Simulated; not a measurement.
Geometry optimisation, UKS B3LYP-D4/def2-SVP.

Input:

```yaml
crystal:
  periodic: [false, false, false]
  atoms:
    - { symbol: Al, position_ang: [0.0, 0.0, 0.0] }
    - { symbol: H, position_ang: [0.0, 0.0, 1.81] }
    - { symbol: "N", position_ang: [1.6627, 0.0, -0.96] }
    - { symbol: H, position_ang: [2.1293, -0.9179, -1.2118] }
    - { symbol: H, position_ang: [2.1141, 0.9179, -1.2382] }
    - { symbol: "N", position_ang: [-1.6627, 0.0, -0.96] }
    - { symbol: H, position_ang: [-2.3316, -0.8164, -0.8614] }
    - { symbol: H, position_ang: [-1.9118, 0.8164, -1.5886] }
    - { symbol: O, position_ang: [0.0, 0.0, 3.12] }
    - { symbol: H, position_ang: [-0.5144, -0.8011, 3.4571] }
magnetization:
  spin_polarized: true
  initial_magnetization: 1
basis:
  gaussian: { orbitals: def2-SVP }
hamiltonian:
  xc: b3lyp
  dispersion: d4
relax:
  f_tol: 0.15
  max_steps: 25
  restrain:
    - { distance: [1, 8], at: 1.01, k: 30.0 }
    - { distance: [0, 1], at: 2.76, k: 30.0 }
output:
  orbitals: {}
```

Launched with:

```bash
$ dft run input.yaml --threads 4 --pin off --max-ram 5120MiB --backend cpu --events-out ev --progress --plain --runs-dir out
```

Where does it end, and by what steps?

The run ended unconverged. The restraints hold the end off the free minimum; the threshold counts their pulls, which the force column leaves out. Restrained pairs: H2–O9 (1.31 → 0.99 Å), Al1–H2 (1.81 → 2.75 Å). After 24 steps the energy has fallen by 2.598 eV (the restraints' own energy left out); O9 moved furthest, 1.15 Å.

```json
{"step": "0", "energy less start (eV)": "0.0000", "largest force component (eV/Å)": "2.429", "accepted": "yes"}
{"step": "1", "energy less start (eV)": "-0.9841", "largest force component (eV/Å)": "3.317", "accepted": "yes"}
{"step": "2", "energy less start (eV)": "-1.3116", "largest force component (eV/Å)": "3.622", "accepted": "yes"}
{"step": "3", "energy less start (eV)": "-1.5545", "largest force component (eV/Å)": "1.124", "accepted": "yes"}
{"step": "4", "energy less start (eV)": "-1.7631", "largest force component (eV/Å)": "0.981", "accepted": "yes"}
{"step": "5", "energy less start (eV)": "-1.8474", "largest force component (eV/Å)": "1.306", "accepted": "yes"}
{"step": "6", "energy less start (eV)": "-1.7795", "largest force component (eV/Å)": "2.306", "accepted": "no"}
{"step": "7", "energy less start (eV)": "-1.9273", "largest force component (eV/Å)": "1.001", "accepted": "yes"}
{"step": "8", "energy less start (eV)": "-1.9635", "largest force component (eV/Å)": "1.032", "accepted": "yes"}
{"step": "9", "energy less start (eV)": "-2.0195", "largest force component (eV/Å)": "0.784", "accepted": "yes"}
{"step": "10", "energy less start (eV)": "-2.0262", "largest force component (eV/Å)": "0.716", "accepted": "yes"}
{"step": "11", "energy less start (eV)": "-1.9825", "largest force component (eV/Å)": "1.865", "accepted": "no"}
{"step": "12", "energy less start (eV)": "-2.0573", "largest force component (eV/Å)": "0.710", "accepted": "yes"}
{"step": "13", "energy less start (eV)": "-2.0711", "largest force component (eV/Å)": "1.005", "accepted": "yes"}
{"step": "14", "energy less start (eV)": "-2.0968", "largest force component (eV/Å)": "0.942", "accepted": "yes"}
{"step": "15", "energy less start (eV)": "-2.0984", "largest force component (eV/Å)": "1.650", "accepted": "yes"}
{"step": "16", "energy less start (eV)": "-2.1469", "largest force component (eV/Å)": "1.479", "accepted": "yes"}
{"step": "17", "energy less start (eV)": "-2.2478", "largest force component (eV/Å)": "0.879", "accepted": "yes"}
{"step": "18", "energy less start (eV)": "-2.2929", "largest force component (eV/Å)": "1.397", "accepted": "yes"}
{"step": "19", "energy less start (eV)": "-2.3847", "largest force component (eV/Å)": "0.713", "accepted": "yes"}
{"step": "20", "energy less start (eV)": "-2.4001", "largest force component (eV/Å)": "0.705", "accepted": "yes"}
{"step": "21", "energy less start (eV)": "-2.4686", "largest force component (eV/Å)": "1.870", "accepted": "yes"}
{"step": "22", "energy less start (eV)": "-2.5295", "largest force component (eV/Å)": "1.711", "accepted": "yes"}
{"step": "23", "energy less start (eV)": "-2.5800", "largest force component (eV/Å)": "0.591", "accepted": "yes"}
{"step": "24", "energy less start (eV)": "-2.5981", "largest force component (eV/Å)": "0.592", "accepted": "yes"}
```

```xyz
10
Properties=species:S:1:pos:R:3
Al -0.209 -0.800 -0.113
H 0.677 0.314 2.238
N 1.433 -0.026 -0.426
H 2.231 -0.628 -0.608
H 1.471 0.766 -1.063
N -1.609 0.139 -0.779
H -2.575 -0.103 -0.571
H -1.567 0.610 -1.680
O -0.165 -0.148 1.995
H -0.202 -0.924 2.575
```

Run time: 31 s on 4 threads of Arm Neoverse V2, on a shared host, peak memory 0.23 GiB.
